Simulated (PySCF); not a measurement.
C$_{6}$H$_{16}$N (SMILES CC[NH+](CC)CC), charge +1, singlet, at a GFN2-xTB geometry, with bond 13-3 at 2.0 times its length. Base run: HF/STO-3G in PySCF.

Input for PySCF:
```python
from pyscf import gto, scf

mol = gto.M(
    atom='''
C     0.079666    2.539458   -0.623977
C     0.723640    1.163841   -0.647838
N     0.044079    0.220196    0.288025
C     0.973082   -0.825813    0.815530
C     1.537329   -1.748276   -0.250973
C    -1.203839   -0.337405   -0.305066
C    -2.097264   -0.999560    0.729529
H    -0.952055    2.520975   -0.964470
H     0.114293    2.972000    0.373886
H     0.629815    3.199799   -1.288421
H     0.689082    0.739934   -1.652066
H     1.768026    1.252526   -0.343486
H    -0.542274    1.333776    1.912261
H     0.433760   -1.410088    1.562081
H     1.790760   -0.307072    1.320892
H     2.070344   -1.201219   -1.022828
H     0.769290   -2.361335   -0.712810
H     2.245857   -2.421608    0.223903
H    -1.744551    0.488961   -0.768491
H    -0.926282   -1.044347   -1.086790
H    -1.668091   -1.916545    1.122555
H    -3.042600   -1.259077    0.261105
H    -2.312795   -0.324733    1.555395
''',
    basis='sto-3g',
    charge=1,
    spin=0,
    verbose=4,
)

mf = scf.RHF(mol)
mf.kernel()
mf.analyze()
```

Variants of this job, named by their change:

```csv
change,ΔE vs base (mEh),SCF cycles
base,0.000,9
init_guess = atom,0.000,9
level_shift = 0.3 (with mf.max_cycle = 100),0.000,12
conv_tol = 1e-4,0.001,5
solver = newton,0.000,-
conv_tol = 1e-11,0.000,10
damp = 0.5; diis_start_cycle = 5,0.000,11
level_shift = 1.0 (with mf.max_cycle = 100),0.000,28
level_shift = 0.1 (with mf.max_cycle = 100),0.000,10
diis = off; damp = 0.3 (with mf.diis_start_cycle = 200; with mf.max_cycle = 150),0.000,17
diis_space = 12,0.000,9
init_guess = 1e,0.000,14
DIIS = ADIIS,0.000,15
```
